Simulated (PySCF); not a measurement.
Species: C4H2Cl2F2.
Numbering: `[F:1][C:2]([F:3])([Cl:4])[C:5]#[C:6][CH2:7][Cl:8]` (hydrogens: H9, H10 on C7)

Structure used (GFN2-xTB), in Å, numbered top down from 1:
```
atom  x, y, z in Å
F1     2.463    1.305   -0.428
C2     1.985    0.320    0.354
F3     2.380    0.616    1.606
Cl4    2.771   -1.226   -0.137
C5     0.549    0.184    0.249
C6    -0.645    0.089    0.166
C7    -2.062   -0.103    0.043
Cl8   -2.394   -1.778   -0.535
H9    -2.553    0.013    1.010
H10   -2.484    0.586   -0.690
```

A PySCF run (density fitting, gas phase, GFN2-xTB geometry) gave HOMO -8.56 eV, LUMO -1.20 eV, dipole 2.59 D.

Task: Which of these levels was it?
A. PBE0/def2-SVPD
B. PBE0/def2-SVP
C. PBE0/pcSseg-1

Result: B. It is PBE0/def2-SVP. All candidates on this geometry:

| level and settings | kind | basis functions | SCF cycles | E (Eh) | HOMO (eV) | LUMO (eV) | dipole (D) |
| --- | --- | --- | --- | --- | --- | --- | --- |
| PBE0/def2-SVPD | global hybrid | 196 | 14 | -1272.4409 | -8.80 | -1.60 | 2.63 |
| PBE0/pcSseg-1 | global hybrid | 160 | 14 | -1272.8882 | -8.78 | -1.49 | 2.70 |
| PBE0/def2-SVP, start guess atom | global hybrid | 130 | 10 | -1272.4038 | -8.56 | -1.20 | 2.59 |

The nearest other candidate, by the summed differences of HOMO and LUMO, is PBE0/pcSseg-1: its HOMO differs by -0.22 eV and its LUMO by -0.29 eV. Cycle counts include a coarse-grid stage where the run had one.

Wall times with 10 atoms in the input: PBE0/def2-SVP NMR shielding, 12 s; PBE0/pcSseg-1 NMR shielding, 18 s; TDDFT PBE0/def2-SVPD, 28 s. They ran on one thread of Arm Neoverse V1. Each time covers all that its run computed. The hosts were shared with other jobs.
